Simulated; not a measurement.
# Nudged elastic band run: C₄H₁₃Al

Input:

```yaml
crystal:
  periodic: [false, false, false]
  atoms:
    - { symbol: Al, position_ang: [-0.129963, 0.051664, 0.255926] }
    - { symbol: C, position_ang: [-0.162231, 0.312022, 2.21719] }
    - { symbol: H, position_ang: [-1.193247, 0.287664, 2.597955] }
    - { symbol: H, position_ang: [0.345441, -0.542841, 2.692932] }
    - { symbol: C, position_ang: [0.529278, 1.609024, 2.666492] }
    - { symbol: H, position_ang: [0.560256, 1.708486, 3.759619] }
    - { symbol: H, position_ang: [1.566159, 1.660657, 2.309493] }
    - { symbol: H, position_ang: [0.014111, 2.499995, 2.282889] }
    - { symbol: C, position_ang: [1.594357, 0.200924, -0.685387] }
    - { symbol: H, position_ang: [1.659137, -0.473916, -1.548288] }
    - { symbol: H, position_ang: [1.734291, 1.218357, -1.078902] }
    - { symbol: H, position_ang: [2.45335, -0.003343, -0.03424] }
    - { symbol: C, position_ang: [-1.798506, -0.19145, -0.764075] }
    - { symbol: H, position_ang: [-2.55359, -0.761351, -0.208305] }
    - { symbol: H, position_ang: [-2.253418, 0.785089, -0.985797] }
    - { symbol: H, position_ang: [-1.642607, -0.689077, -1.728908] }
    - { symbol: H, position_ang: [-0.284123, -2.624704, 0.253323] }
    - { symbol: H, position_ang: [0.404205, -2.601003, 0.542284] }
basis:
  gaussian: { orbitals: "6-31G*" }
hamiltonian:
  xc: pbe0
  dispersion: d4
neb:
  order_check: false
  images: 5
  f_tol: 0.05
  max_iterations: 60
  final_atoms:
    - { symbol: Al, position_ang: [0.05896857, -0.9906207, -0.34893381] }
    - { symbol: C, position_ang: [-0.01901157, -0.03133584, 2.43438401] }
    - { symbol: H, position_ang: [-0.07352356, -0.44100536, 3.44860632] }
    - { symbol: H, position_ang: [0.8838768, -0.46720387, 1.9821768] }
    - { symbol: C, position_ang: [0.03960587, 1.48873875, 2.42799901] }
    - { symbol: H, position_ang: [0.91907783, 1.85180199, 2.96964792] }
    - { symbol: H, position_ang: [0.09331512, 1.8829077, 1.40735935] }
    - { symbol: H, position_ang: [-0.84747229, 1.91982942, 2.90333309] }
    - { symbol: C, position_ang: [1.79057967, -0.12825639, -0.70790276] }
    - { symbol: H, position_ang: [2.09031465, -0.30319446, -1.75219554] }
    - { symbol: H, position_ang: [1.76082999, 0.96007213, -0.5702884] }
    - { symbol: H, position_ang: [2.599238, -0.52635475, -0.08192903] }
    - { symbol: C, position_ang: [-1.63201816, -0.09749105, -0.81165879] }
    - { symbol: H, position_ang: [-2.49633874, -0.53070126, -0.2941405] }
    - { symbol: H, position_ang: [-1.61364184, 0.97799465, -0.59595213] }
    - { symbol: H, position_ang: [-1.83034271, -0.19427354, -1.88888245] }
    - { symbol: H, position_ang: [0.03428753, -2.52667691, 0.11033654] }
    - { symbol: H, position_ang: [-0.91484518, -0.3980335, 1.91224136] }
  initial_path:
    images:
      - { positions_ang: [[-0.129963, 0.051664, 0.255926], [-0.162231, 0.312022, 2.21719], [-1.193247, 0.287664, 2.597955], [0.345441, -0.542841, 2.692932], [0.529278, 1.609024, 2.666492], [0.560256, 1.708486, 3.759619], [1.566159, 1.660657, 2.309493], [0.014111, 2.499995, 2.282889], [1.594357, 0.200924, -0.685387], [1.659137, -0.473916, -1.548288], [1.734291, 1.218357, -1.078902], [2.45335, -0.003343, -0.03424], [-1.798506, -0.19145, -0.764075], [-2.55359, -0.761351, -0.208305], [-2.253418, 0.785089, -0.985797], [-1.642607, -0.689077, -1.728908], [-0.284123, -2.624704, 0.253323], [0.404205, -2.601003, 0.542284]] }
      - { positions_ang: [[-0.08815582, 0.02857303, 0.17194657], [-0.10585382, 0.22217036, 2.25252051], [-1.12661284, 0.10885581, 2.63406634], [0.48712834, -0.5836014, 2.69807875], [0.46567341, 1.55587043, 2.70855231], [0.68705509, 1.60478509, 3.74760522], [1.35041472, 1.76558217, 2.20836851], [-0.19117514, 2.33502346, 2.51909068], [1.62841244, 0.11487618, -0.78649834], [1.7783415, -0.68599904, -1.40995358], [1.67597579, 0.95437524, -1.3787053], [2.46002951, 0.16098589, -0.16106463], [-1.77077802, -0.13730371, -0.83358967], [-2.46304091, -0.8237676, -0.37777766], [-2.2725539, 0.81114842, -0.8862941], [-1.60126961, -0.46209485, -1.84087516], [-0.27410834, -2.33273801, 0.38113777], [0.2034176, -2.19054448, 0.89759277]] }
      - { positions_ang: [[-0.04634864, 0.00548206, 0.08796713], [-0.04947664, 0.13231871, 2.28785101], [-1.05997867, -0.06995237, 2.67017769], [0.62881568, -0.62436179, 2.7032255], [0.40206881, 1.50271687, 2.75061262], [0.81385417, 1.50108419, 3.73559145], [1.13467044, 1.87050734, 2.10724403], [-0.39646128, 2.17005192, 2.75529235], [1.66246788, 0.02882835, -0.88760968], [1.897546, -0.89808208, -1.27161917], [1.61766058, 0.69039348, -1.67850859], [2.46670902, 0.32531478, -0.28788926], [-1.74305005, -0.08315742, -0.90310434], [-2.37249181, -0.88618421, -0.54725032], [-2.2916898, 0.83720783, -0.78679119], [-1.55993222, -0.2351127, -1.95284232], [-0.26409368, -2.04077201, 0.50895254], [0.0026302, -1.78008596, 1.25290155]] }
      - { positions_ang: [[-0.00454146, -0.0176089, 0.0039877], [0.00690054, 0.04246707, 2.32318152], [-0.99334451, -0.24876056, 2.70628903], [0.77050302, -0.66512219, 2.70837226], [0.33846422, 1.4495633, 2.79267293], [0.94065326, 1.39738328, 3.72357767], [0.91892616, 1.97543251, 2.00611954], [-0.60174743, 2.00508038, 2.99149403], [1.69652333, -0.05721947, -0.98872102], [2.01675049, -1.11016511, -1.13328475], [1.55934537, 0.42641172, -1.97831189], [2.47338853, 0.48964366, -0.4147139], [-1.71532207, -0.02901113, -0.97261901], [-2.28194272, -0.94860081, -0.71672297], [-2.3108257, 0.86326725, -0.68728829], [-1.51859482, -0.00813055, -2.06480948], [-0.25407902, -1.74880602, 0.63676731], [-0.1981572, -1.36962743, 1.60821032]] }
      - { positions_ang: [[0.01662855, -0.34194617, -0.1136528], [-0.00173683, 0.0178661, 2.36024902], [-0.68673752, -0.31284216, 2.95372813], [0.80829428, -0.59914942, 2.46630711], [0.23884477, 1.46262179, 2.67111495], [0.93346145, 1.54885618, 3.47226775], [0.64372248, 1.94459091, 1.80653281], [-0.68365571, 1.9766634, 2.96210705], [1.72787544, -0.08089844, -0.89511493], [2.04127188, -0.8411749, -1.33958834], [1.62650691, 0.60429853, -1.50897073], [2.51533835, 0.15097752, -0.30378561], [-1.6875541, -0.05183777, -0.9189656], [-2.35340806, -0.80930096, -0.57586215], [-2.07843108, 0.90150971, -0.6568429], [-1.62251079, -0.07017821, -2.00616714], [-0.15795684, -2.00809632, 0.46129039], [-0.4370532, -1.04576279, 1.709554]] }
      - { positions_ang: [[0.03779856, -0.66628343, -0.23129331], [-0.0103742, -0.00673487, 2.39731651], [-0.38013054, -0.37692376, 3.20116722], [0.84608554, -0.53317664, 2.22424195], [0.13922532, 1.47568027, 2.54955698], [0.92626964, 1.70032909, 3.22095784], [0.3685188, 1.9137493, 1.60694608], [-0.765564, 1.94824641, 2.93272007], [1.75922755, -0.10457741, -0.80150885], [2.06579326, -0.57218468, -1.54589194], [1.69366845, 0.78218533, -1.03962956], [2.55728818, -0.18768862, -0.19285732], [-1.65978613, -0.07466441, -0.8653122], [-2.4248734, -0.67000111, -0.43500132], [-1.84603646, 0.93975218, -0.62639752], [-1.72642675, -0.13222588, -1.94752479], [-0.06183465, -2.26738661, 0.28581347], [-0.67594919, -0.72189815, 1.81089768]] }
      - { positions_ang: [[0.05896857, -0.9906207, -0.34893381], [-0.01901157, -0.03133584, 2.43438401], [-0.07352356, -0.44100536, 3.44860632], [0.8838768, -0.46720387, 1.9821768], [0.03960587, 1.48873875, 2.42799901], [0.91907783, 1.85180199, 2.96964792], [0.09331512, 1.8829077, 1.40735935], [-0.84747229, 1.91982942, 2.90333309], [1.79057967, -0.12825639, -0.70790276], [2.09031465, -0.30319446, -1.75219554], [1.76082999, 0.96007213, -0.5702884], [2.599238, -0.52635475, -0.08192903], [-1.63201816, -0.09749105, -0.81165879], [-2.49633874, -0.53070126, -0.2941405], [-1.61364184, 0.97799465, -0.59595213], [-1.83034271, -0.19427354, -1.88888245], [0.03428753, -2.52667691, 0.11033654], [-0.91484518, -0.3980335, 1.91224136]] }
```

Launched with:

```bash
$ dft run input.yaml --threads 2 --pin off --max-ram 3072MiB --backend cpu --events-out ev --progress --plain --runs-dir out
```

Output, in part (warnings, iteration lines, the closing report on the highest movable image, with atoms numbered from 0):

```
NEB end point (image 0): max|allowed force component| = 2.412e-2 eV/Å (the criterion of neb.relax_end_points is 1.000e-2)
NEB end point (image 6): max|allowed force component| = 2.848e-2 eV/Å (the criterion of neb.relax_end_points is 1.000e-2)
NEB iter   1: max|band force component| = 9.171e0 eV/Å  barrier→ = 4.1693 eV  barrier← = 4.7401 eV  Δτ_max = 0.2000 Å  (175 SCF iters)
NEB iter   2: max|band force component| = 1.624e0 eV/Å  barrier→ = 1.0446 eV  barrier← = 1.6155 eV  Δτ_max = 0.2000 Å  (133 SCF iters)
NEB iter   3: max|band force component| = 1.235e0 eV/Å  barrier→ = 0.7547 eV  barrier← = 1.3256 eV  Δτ_max = 0.2000 Å  (124 SCF iters)
NEB iter   4: max|band force component| = 5.067e-1 eV/Å  barrier→ = 0.5271 eV  barrier← = 1.0980 eV  Δτ_max = 0.2000 Å  (123 SCF iters)
NEB iter   5: max|band force component| = 7.625e-1 eV/Å  barrier→ = 0.3976 eV  barrier← = 0.9685 eV  Δτ_max = 0.0999 Å  (122 SCF iters)
NEB iter   6: max|band force component| = 2.707e-1 eV/Å  barrier→ = 0.3151 eV  barrier← = 0.8859 eV  CI = image 3  Δτ_max = 0.2000 Å  (115 SCF iters)
NEB iter   7: max|band force component| = 4.261e-1 eV/Å  barrier→ = 0.4362 eV  barrier← = 1.0071 eV  CI = image 3  Δτ_max = 0.1999 Å  (119 SCF iters)
NEB iter   8: max|band force component| = 5.367e-1 eV/Å  barrier→ = 0.5301 eV  barrier← = 1.1010 eV  CI = image 3  Δτ_max = 0.2000 Å  (116 SCF iters)
NEB iter   9: max|band force component| = 8.060e-1 eV/Å  barrier→ = 0.8222 eV  barrier← = 1.3931 eV  CI = image 3  Δτ_max = 0.1940 Å  (116 SCF iters)
NEB iter  10: max|band force component| = 6.822e-1 eV/Å  barrier→ = 1.0693 eV  barrier← = 1.6402 eV  CI = image 3  Δτ_max = 0.1982 Å  (118 SCF iters)
NEB iter  11: max|band force component| = 6.144e-1 eV/Å  barrier→ = 1.1181 eV  barrier← = 1.6890 eV  CI = image 3  Δτ_max = 0.1969 Å  (123 SCF iters)
NEB iter  12: max|band force component| = 3.157e-1 eV/Å  barrier→ = 1.1147 eV  barrier← = 1.6856 eV  CI = image 3  Δτ_max = 0.1125 Å  (123 SCF iters)
NEB iter  13: max|band force component| = 1.223e-1 eV/Å  barrier→ = 1.1018 eV  barrier← = 1.6727 eV  CI = image 3  Δτ_max = 0.0814 Å  (117 SCF iters)
NEB iter  14: max|band force component| = 7.217e-2 eV/Å  barrier→ = 1.0977 eV  barrier← = 1.6686 eV  CI = image 3  Δτ_max = 0.0620 Å  (119 SCF iters)
NEB iter  15: max|band force component| = 5.465e-2 eV/Å  barrier→ = 1.0947 eV  barrier← = 1.6656 eV  CI = image 3  Δτ_max = 0.1826 Å  (113 SCF iters)
NEB iter  16: max|band force component| = 1.107e-1 eV/Å  barrier→ = 1.0870 eV  barrier← = 1.6579 eV  CI = image 3  Δτ_max = 0.0923 Å  (119 SCF iters)
NEB iter  17: max|band force component| = 9.919e-2 eV/Å  barrier→ = 1.0816 eV  barrier← = 1.6525 eV  CI = image 3  Δτ_max = 0.0924 Å  (113 SCF iters)
NEB iter  18: max|band force component| = 1.204e-1 eV/Å  barrier→ = 1.0757 eV  barrier← = 1.6466 eV  CI = image 3  Δτ_max = 0.0923 Å  (113 SCF iters)
NEB iter  19: max|band force component| = 1.280e-1 eV/Å  barrier→ = 1.0696 eV  barrier← = 1.6405 eV  CI = image 3  Δτ_max = 0.0923 Å  (112 SCF iters)
NEB iter  20: max|band force component| = 1.259e-1 eV/Å  barrier→ = 1.0642 eV  barrier← = 1.6351 eV  CI = image 3  Δτ_max = 0.0922 Å  (113 SCF iters)
NEB iter  21: max|band force component| = 1.389e-1 eV/Å  barrier→ = 1.0593 eV  barrier← = 1.6302 eV  CI = image 3  Δτ_max = 0.0463 Å  (110 SCF iters)
NEB iter  22: max|band force component| = 1.206e-1 eV/Å  barrier→ = 1.0571 eV  barrier← = 1.6280 eV  CI = image 3  Δτ_max = 0.0922 Å  (114 SCF iters)
NEB iter  23: max|band force component| = 1.252e-1 eV/Å  barrier→ = 1.0533 eV  barrier← = 1.6241 eV  CI = image 3  Δτ_max = 0.1832 Å  (115 SCF iters)
NEB iter  24: max|band force component| = 1.567e-1 eV/Å  barrier→ = 1.0490 eV  barrier← = 1.6199 eV  CI = image 3  Δτ_max = 0.0922 Å  (119 SCF iters)
NEB iter  25: max|band force component| = 9.558e-2 eV/Å  barrier→ = 1.0478 eV  barrier← = 1.6187 eV  CI = image 3  Δτ_max = 0.0863 Å  (114 SCF iters)
NEB iter  26: max|band force component| = 4.546e-2 eV/Å  barrier→ = 1.0475 eV  barrier← = 1.6184 eV  CI = image 3  Δτ_max = 0.0000 Å  (248 SCF iters)
Total energy: -10946.76277925 eV, -402.2861121550 hartree
Atom 0 at     0.054907    -0.400636     0.054759 Å, force    -0.014495     0.004278    -0.002619 eV/Å
Atom 1 at     0.287082    -0.088265     2.182823 Å, force     0.013880    -0.001130    -0.004006 eV/Å
Atom 2 at    -0.166682    -0.641360     3.018257 Å, force     0.001022    -0.001949    -0.003401 eV/Å
Atom 3 at     1.372323    -0.157983     2.334318 Å, force     0.002833     0.003748     0.007052 eV/Å
Atom 4 at    -0.183443     1.371340     2.275308 Å, force    -0.000270    -0.001886    -0.002266 eV/Å
Atom 5 at     0.050866     1.805332     3.256280 Å, force     0.000609    -0.001605     0.000274 eV/Å
Atom 6 at     0.297502     2.010021     1.522569 Å, force    -0.001528     0.000292     0.000226 eV/Å
Atom 7 at    -1.265166     1.456866     2.128117 Å, force     0.000612    -0.001305    -0.000469 eV/Å
Atom 8 at     1.831622    -0.290694    -0.763659 Å, force     0.000239    -0.004709     0.001418 eV/Å
Atom 9 at     1.817617    -0.583840    -1.819943 Å, force    -0.002488     0.000454    -0.000885 eV/Å
Atom 10 at     2.229855     0.731041    -0.720118 Å, force    -0.000899     0.002698     0.001412 eV/Å
Atom 11 at     2.548852    -0.941985    -0.250874 Å, force     0.001122    -0.000416     0.000283 eV/Å
Atom 12 at    -1.664576     0.284024    -0.589541 Å, force     0.011308     0.001412     0.002846 eV/Å
Atom 13 at    -2.485064    -0.003839     0.078306 Å, force    -0.004907    -0.004957     0.006731 eV/Å
Atom 14 at    -1.666609     1.379078    -0.655345 Å, force     0.002790     0.006374     0.000843 eV/Å
Atom 15 at    -1.908804    -0.097120    -1.587925 Å, force     0.001777    -0.006299    -0.007732 eV/Å
Atom 16 at    -0.229647    -2.042263     0.655835 Å, force     0.012413    -0.000009     0.001943 eV/Å
Atom 17 at    -0.077734    -1.343519     1.425034 Å, force    -0.024018     0.005009    -0.001651 eV/Å
Dipole moment:     0.021842     0.105979     0.167438 e Å
```

The run converged. Neighbouring images differ by up to 1.5 eV, so the band resolves the path poorly. A vibrational analysis at the climbing image gives one clearly imaginary mode, 1281i cm⁻¹: a first-order saddle point. The orbitals stay closed-shell, which can raise the energy where a bond breaks towards radicals; this wasn't checked here.

Final band (atoms are numbered from 1 in the order of the input):

| image | path coordinate (Å) | energy (eV) | Al1–C2 (Å) | H17–H18 (Å) | Al1–H17 (Å) |
| --- | --- | --- | --- | --- | --- |
| 0 | 0.00 | 0.00 | 1.98 | 0.75 | 2.68 |
| 1 | 1.89 | 0.01 | 1.98 | 0.75 | 2.65 |
| 2 | 3.78 | 0.01 | 1.98 | 0.75 | 2.60 |
| 3 | 5.68 | 1.05 | 2.16 | 1.05 | 1.77 |
| 4 | 6.82 | -0.45 | 2.84 | 2.12 | 1.61 |
| 5 | 7.97 | -0.56 | 3.02 | 2.67 | 1.60 |
| 6 | 9.11 | -0.57 | 2.95 | 2.95 | 1.60 |

Time of the run: 6.2 min on 2 threads of Arm Neoverse V2, with other jobs on the host, peak memory 0.27 GiB.
